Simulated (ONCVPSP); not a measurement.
# What the settings do to the ONCV potential of actinium

Base potential:

Ac (Z = 89), optimised norm-conserving Vanderbilt (ONCV), made with ONCVPSP 4.0.1 (PBE, fully relativistic). Core [Xe] 4f14 5d10, reference 6s2 6p6 6d1.5 7s1.5. Waves: 6s+7s: rc 2.05 bohr, ncon 3, nbas 8, qcut 4.6 1/bohr, 3 projectors, debl 1 Ha; 6p: rc 3.15 bohr, ncon 3, nbas 8, qcut 4.2 1/bohr, 2 projectors, debl 3.9 Ha; 6d: rc 4.00 bohr, ncon 4, nbas 9, qcut 4.5 1/bohr, 2 projectors, debl 3.5 Ha; f scattering state at 0.12 Ha: rc 3.10 bohr, ncon 3, nbas 6, qcut 3.5 1/bohr, 2 projectors, debl 2.7 Ha. Local part: polynomial inside 1.95 bohr (lpopt 5, dvloc0 -1 Ha). Core correction: Teter function, fcfact 6, rcfact 1.55.

Open shells are filled in proportion to 2j + 1.

Cutoffs, loose and tight: the cutoffs (Ha) at which the residual kinetic energy of the hardest occupied pseudo-wave falls to 1 and 0.1 mHa per electron. They do not see the model core or the augmentation charge, which bear on the density cutoff. Test errors are all-electron minus pseudo excitation energies from the reference, over the configurations 6s2 6p6 6d1 7s2; 6s2 6p6 6d1 7s1; 6s2 6p6 6d1 7s0; 6s1 6p6 6d1 7s2. A dash means not determined; rows that change the core or the reference have their own tests.

For the base: The cutoffs count occupied waves only; projector 2 of the f channel, the hardest unoccupied one, needs 56 Ha at the loose tolerance.

| change | outcome | cutoff, loose | cutoff, tight | bound ghosts | GHOST(+) flags above zero | largest test error (meV) |
| --- | --- | --- | --- | --- | --- | --- |
| base | generated | 8.9 Ha | 13 Ha | none | s, p3/2, f7/2, f5/2 | -25 |
| d: rc 2.82 | generated | 8.9 Ha | 13 Ha | none | s, p3/2, f7/2, f5/2 | -35 |
| d: rc 3.2 | generated | 8.9 Ha | 13 Ha | none | s, p3/2, f7/2, f5/2 | -33 |
| d: rc 4.42 | generated | 8.9 Ha | 13 Ha | none | s, p3/2, d5/2, f7/2, d3/2, f5/2 | -179 |
| d: rc 4.7 | generated | 8.9 Ha | 13 Ha | none | s, p3/2, d5/2, f7/2, d3/2, f5/2 | -168 |
| d: rc 5.16 | generated | 8.9 Ha | 13 Ha | none | s, p3/2, d5/2, f7/2, d3/2, f5/2 | -158 |
| d: rc 5.8 | failed: ERROR pspot: first pseudo wave function has node, program will stop | – | – | – | – | – |

(1) What comes out with this change to the base: d: rc 3.8?

Answers

(1) outcome: generated; cutoff, loose: 8.9 Ha; cutoff, tight: 13 Ha; bound ghosts: none; GHOST(+) flags above zero: s, p3/2, f7/2, f5/2; largest test error (meV): -29.

Reading the sweep of the d radius (base included, trends over the rows without a ghost): The loose cutoff stays near 8.9 Ha. The median size of the test errors (rows with all tests solved) is not monotonic: lowest 8.6 meV at 4 bohr, highest 66.8 meV at 4.7 bohr. The generation fails at 5.8 bohr.

Run times: 8 timed runs behind this (1 unconverged or failed) lasted 1.9 to 8.6 s of wall time each (median 8.1 s), on one thread (processor not recorded).
